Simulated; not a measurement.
Neutral tennessine, 117 electrons, occupied as [Rn] 5f14 6d10 7s2 7p5 (a chosen configuration; the ground configuration is not known).

All-electron calculation, Dirac Kohn-Sham, exchange-only PBE, spin-unpolarised, spherical densities, finite nucleus; open shells fill j = l - 1/2 first; Fermi nuclear charge, rms radius 6.13 fm (estimated from 0.836 A^(1/3) + 0.57 fm). Program: a radial shooting solver on a logarithmic mesh with Libxc functionals.

Energy parts (eV):
part                   energy
total             -1456327.82
kinetic            2198585.60
electron-nucleus  -4143397.26
Hartree             509255.85
exchange            -20772.01

Orbitals (lengths in bohr, moments of r in powers of bohr; <r^-3> diverges for s and p1/2; r(max) is where P^2 peaks):
| orbital | occ. | eigenvalue (eV) | r(max) | <r> | <1/r> | <r^-3> | small-component weight |
|---|---|---|---|---|---|---|---|
| 1s1/2 | 2 | -216200.6 | 0.004635 | 0.008990 | 209.5 | - | 2.31e-01 |
| 2s1/2 | 2 | -44939.50 | 0.03164 | 0.03680 | 57.21 | - | 5.77e-02 |
| 2p1/2 | 2 | -44031.77 | 0.01977 | 0.02801 | 58.86 | - | 5.89e-02 |
| 2p3/2 | 4 | -30005.12 | 0.03280 | 0.04237 | 30.32 | 88090 | 4.27e-02 |
| 3s1/2 | 2 | -12175.58 | 0.09198 | 0.09839 | 19.72 | - | 2.03e-02 |
| 3p1/2 | 2 | -11682.17 | 0.08294 | 0.09029 | 20.00 | - | 2.06e-02 |
| 3p3/2 | 4 | -8263.825 | 0.1080 | 0.1159 | 12.43 | 24490 | 1.57e-02 |
| 3d3/2 | 4 | -7442.898 | 0.08127 | 0.09851 | 12.33 | 4451 | 1.56e-02 |
| 3d5/2 | 6 | -6895.115 | 0.08720 | 0.1053 | 11.33 | 2836 | 1.47e-02 |
| 4s1/2 | 2 | -3564.156 | 0.2042 | 0.2113 | 8.309 | - | 8.03e-03 |
| 4p1/2 | 2 | -3310.877 | 0.1979 | 0.2060 | 8.305 | - | 8.00e-03 |
| 4p3/2 | 4 | -2322.333 | 0.2432 | 0.2522 | 5.746 | 7336 | 6.13e-03 |
| 4d3/2 | 4 | -1918.738 | 0.2292 | 0.2431 | 5.578 | 1316 | 5.90e-03 |
| 4d5/2 | 6 | -1767.699 | 0.2404 | 0.2549 | 5.217 | 805.3 | 5.53e-03 |
| 4f5/2 | 6 | -1240.032 | 0.1952 | 0.2337 | 5.011 | 222.3 | 5.17e-03 |
| 4f7/2 | 8 | -1194.946 | 0.1999 | 0.2392 | 4.877 | 199.3 | 5.02e-03 |
| 5s1/2 | 2 | -972.8441 | 0.4047 | 0.4150 | 3.842 | - | 3.13e-03 |
| 5p1/2 | 2 | -855.1210 | 0.4061 | 0.4190 | 3.763 | - | 3.03e-03 |
| 5p3/2 | 4 | -562.6767 | 0.4896 | 0.5072 | 2.774 | 2167 | 2.26e-03 |
| 5d3/2 | 4 | -388.7646 | 0.5022 | 0.5307 | 2.577 | 357.0 | 2.01e-03 |
| 5d5/2 | 6 | -348.8490 | 0.5246 | 0.5556 | 2.428 | 213.7 | 1.87e-03 |
| 6s1/2 | 2 | -201.2629 | 0.7867 | 0.8251 | 1.750 | - | 1.01e-03 |
| 6p1/2 | 2 | -155.6052 | 0.8168 | 0.8675 | 1.649 | - | 9.13e-04 |
| 5f5/2 | 6 | -140.6425 | 0.5516 | 0.6201 | 2.092 | 46.51 | 1.45e-03 |
| 5f7/2 | 8 | -131.4977 | 0.5632 | 0.6345 | 2.037 | 41.04 | 1.39e-03 |
| 6p3/2 | 4 | -87.2931 | 1.003 | 1.082 | 1.229 | 477.3 | 6.06e-04 |
| 6d3/2 | 4 | -32.4704 | 1.149 | 1.311 | 0.9974 | 57.52 | 4.10e-04 |
| 6d5/2 | 6 | -26.2525 | 1.214 | 1.399 | 0.9278 | 32.58 | 3.61e-04 |
| 7s1/2 | 2 | -22.5635 | 1.689 | 1.894 | 0.6953 | - | 2.02e-04 |
| 7p1/2 | 2 | -11.2496 | 1.899 | 2.229 | 0.5852 | - | 1.43e-04 |
| 7p3/2 | 3 | -3.8420 | 2.611 | 3.282 | 0.3867 | 39.84 | 6.12e-05 |

The highest occupied level is 7p3/2 at -3.842 eV. Summed over all electrons, <r^2> = 100.6 bohr^2, which gives a Langevin (diamagnetic) susceptibility term of -79.6 x 10^-6 cm^3/mol. The electron density at the nucleus is 5.551e+07 e/bohr^3.

The run behind this took 0.2 s on one thread (processor not recorded).
